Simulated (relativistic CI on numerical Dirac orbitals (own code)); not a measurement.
Radial Dirac CI calculation of Ni XXVII.

Command:

```sh
python run_levels.py task.json out
```

Input:

```
atom Ni  Z=28  charge=26  electrons=2
nucleus A=58  rms_radius_fm=3.7757
hamiltonian dirac-coulomb  breit=on  qed=on  c_scale=0.4
orbitals kli  potential=per-configuration
slater_scale 1
correlation none
mixing on
grid step=0.0125 r_max=4.3
scf mixing=0.4 start=green max_iterations=84 tolerance=2e-08 node_fill=0.05
configurations
  1s2
  1s 2s
  1s 2p
end
```

Output:

```
SCF 1: 1s2
 iter      energy (Ha)   residual   last orbital (Ha)
    1      -823.593526   8.55e-01   -420.40894
    2      -823.688965   5.13e-01   -413.06990
    3      -823.741866   2.27e-03   -402.21101
    4      -823.741873   1.01e-04   -402.25050
    5      -823.741873   8.70e-07   -402.25136
    6      -823.741873   1.62e-08   -402.25137
SCF 2: 1s 2s
 iter      energy (Ha)   residual   last orbital (Ha)
    1      -522.526350   5.72e-01   -105.72541
    2      -522.582765   3.42e-01   -103.82586
    3      -522.612222   3.28e-03   -101.04025
    4      -522.612399   7.97e-05   -101.03256
    5      -522.612398   5.47e-06   -101.03199
    6      -522.612398   2.31e-08   -101.03201
    7      -522.612398   1.18e-09   -101.03201
SCF 3: 1s 2p
 iter      energy (Ha)   residual   last orbital (Ha)
    1      -516.633829   5.33e-01    -98.12020
    2      -516.707747   3.18e-01    -96.01467
    3      -516.751396   3.73e-03    -92.93600
    4      -516.751419   1.51e-04    -92.92666
    5      -516.751420   4.53e-06    -92.92589
    6      -516.751420   4.48e-08    -92.92589
    7      -516.751420   3.49e-09    -92.92589
orbital energies (Ha): 1s -402.2514
configuration averages (Ha): Dirac-Coulomb, Breit, QED
  1s2                           -823.741873    1.925612    0.758960
  1s 2s                         -522.612398    0.096730    0.451285
  1s 2p                         -516.751420    0.119629    0.390412
levels: no., configuration, term, J, E (cm-1), weight
   1 1s2                    1S   0                0.0  1.00
   2 1s 2s                  3S   1         65514812.2  1.00
   3 1s 2p                  3P*  1         65896973.0  0.70
   4 1s 2s                  1S   0         65942397.9  1.00
   5 1s 2p                  3P*  0         65991734.2  1.00
   6 1s 2p                  3P*  2         67333964.9  1.00
   7 1s 2p                  1P*  1         67480524.5  0.70
lowest total energy -821.060835 Ha
end: converged
```

Against the reference input this run has: speed of light × 0.4. The reference run ends at -774.046605 Ha with Breit and QED terms. The iteration limit was 84 against 150. With a changed speed of light or nuclear radius the levels are not those of the real ion, and the QED model is not rescaled. This setting is bad on purpose; its numbers may not be properties of the ion.

Run time about 0.051 s of CPU on one thread of Intel Xeon Platinum 8488C (shared host).
